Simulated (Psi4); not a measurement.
The Psi4 input:
```
memory 2 GB

molecule {
-1 1
C    -1.15412904   -0.13368505   -0.00475851
O    -0.72670803   -1.11946687    0.60148897
O     0.00963198    0.80173294   -0.46742437
C     1.28691312    0.41218812   -0.14832584
H     1.79443639    1.15884469    0.49102832
H     1.24026991   -0.54555805    0.40753573
H     1.90519756    0.25756633   -1.05257476
}

set {
  basis aug-cc-pvdz
}

energy('b3lyp')
print_variables()
```

**Question.** What is the computed number of basis functions (B3LYP/aug-cc-pVDZ (Psi4))?

**Answer.** 119

**Question.** Estimate the total energy that B3LYP/aug-cc-pVDZ returns for this input.

**Answer.** -228.478439 Ha

**Question.** Give the nuclear repulsion energy at the level B3LYP/aug-cc-pVDZ.

**Answer.** 110.6590 Eh

A gas-phase anion may not be bound at this level; its values then depend on the basis.
